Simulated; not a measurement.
A set of 12 reactions (ligand exchange), with CCSD(T)/CBS values in kJ/mol:

| reaction | ΔE |
| --- | --- |
| `[BH2][GaH][O]C` + `C[SiH](O)Br` → `BO[SiH](C)Br` + `C[O][GaH2]` | -148.3 |
| `C=C[SiH2]NC` + HCl → `CN[SiH2]Cl` + `C=C` | -112.8 |
| `B[CH2][Zn][NH2]` + H₂S → `[NH2][Zn][SH]` + `BC` | -63.3 |
| `[SiH3]CS[SiH3]` + `C=C[Si](N)(O)F` → `C=C[Si](N)(F)O[SiH3]` + `CS[SiH3]` | -110.3 |
| `BC(O)CO` + `CNC` → `BN(C)C` + `OCCO` | -157.5 |
| `CN(BF)CF` + CH₃OH → `COBF` + `CNCF` | -24.0 |
| `OC(Cl)O[SiH3]` + `[OH][Al]([F])[SH]` → `[F][Al]([SH])[O][SiH3]` + `OC(O)Cl` | -24.8 |
| `C[SiH](F)I` + PH₃ → `C[SiH](F)P` + HI | 75.1 |
| `[BH2][GaH][O]C` + `CCO` → `[BH2][GaH][O]CC` + CH₃OH | -2.6 |
| `[NH2][Ta]([F])([F])=[S]` + NH₃ → `[NH2][Ta]([NH2])([F])=[S]` + H–F | 72.6 |
| `CNB[SiH2]O` + `[NH2][GaH][OH]` → `[NH2][GaH][O][SiH2]O` + `BNC` | -159.7 |
| `C[Si](C)(C)[O][Ti]([F])([F])[F]` + H–F → `[F][Ti]([F])([F])[F]` + `C[Si](C)(C)O` | 10.0 |

Gas-phase electronic energies from the program, PBE0-D4/def2-TZVP geometries. CBS: MP2 limit from def2 TZ/QZ plus the TZ coupled-cluster correction, frozen cores. This one scheme is used for every species. DFT in def2-TZVPP. B3LYP here is the variant with VWN-RPA as its local correlation; programs differ in this. Elements past krypton have def2 core potentials. For Br, Ga, I, Ta, Ti outer-core shells are correlated without core-valence functions, which leaves a few kJ/mol of doubt a bond. Scalar relativity is left out up to krypton. Each species was taken in one conformer, which may not be the lowest. Close contacts that the SMILES don't draw, and that count in the energies: O···B 1.68 Å in `BC(O)CO`.

Task: Give the mean, mean absolute and largest difference (level minus CCSD(T)/CBS, kJ/mol) for: PBE-D4, r2SCAN-D4, ωB97M-V, PBE, PBE0, B3LYP, HF/def2-TZVPP, SCS-MP2/def2-TZVPP, CCSD/def2-TZVPP, HF/def2-QZVPP, MP2/def2-QZVPP, SCS-MP2/def2-QZVPP, HF/CBS(def2), CCSD/CBS(def2). (Best estimate.)

Result: The calculation gave: 
```
             level   mean  mean absolute  largest
            PBE-D4    4.0            8.7     21.2
         r2SCAN-D4   -0.3            5.4    -19.5
           ωB97M-V   -0.9            4.6    -17.0
               PBE    3.5            9.7     24.5
              PBE0    1.2            5.9    -18.4
             B3LYP   -2.8            6.7    -19.8
     HF/def2-TZVPP  -10.9           15.3    -28.2
SCS-MP2/def2-TZVPP   -1.7            3.6     -9.3
   CCSD/def2-TZVPP   -1.4            3.2     -5.4
     HF/def2-QZVPP  -11.6           16.2    -30.5
    MP2/def2-QZVPP   -0.5            2.9     -7.4
SCS-MP2/def2-QZVPP   -2.1            3.4     -8.5
      HF/CBS(def2)  -11.7           16.3    -30.8
    CCSD/CBS(def2)   -1.5            2.0     -5.3
```

The largest T1 diagnostic in the set is 0.023, for `[F][Ti]([F])([F])[F]` (customary mark 0.02).

CCSD(T)/CBS is a level of theory with its own doubt, and the functionals carry their triple-zeta basis error, so these figures describe this set and don't rank the functionals.

Wall-clock times of runs on species here (2 to 18 atoms): PBE-D4/def2-TZVPP single point (45 runs), 0.2 to 8 s each on 2 to 4 threads, plus one NVIDIA H100 GPU for 3 of the runs; r2SCAN-D4/def2-TZVPP single point (45 runs), 0.45 to 13 s each on 2 to 4 threads, plus one NVIDIA H100 GPU for 3 of the runs; CCSD(T)/def2-QZVPP single point (10 runs), 0.75 to 87 s each on 2 threads, plus one NVIDIA H100 GPU for 3 of the runs; wB97M-V/def2-TZVPP single point (45 runs), 0.55 to 30 s each on 2 to 4 threads, plus one NVIDIA H100 GPU for 3 of the runs; PBE0-D4/def2-TZVP relaxation (45 runs), 0.6 s to 2.5 min each on 2 to 4 threads, plus one NVIDIA H100 GPU for 4 of the runs; PBE0-D4/def2-TZVP vibrational analysis (39 runs), 1.2 s to 5 min each on 2 to 4 threads, plus one NVIDIA H100 GPU for one of the runs. They ran on various AMD EPYC, Arm Neoverse and Intel Xeon processors (where recorded). Some hosts and some GPUs were shared with other jobs. The program was a development build.
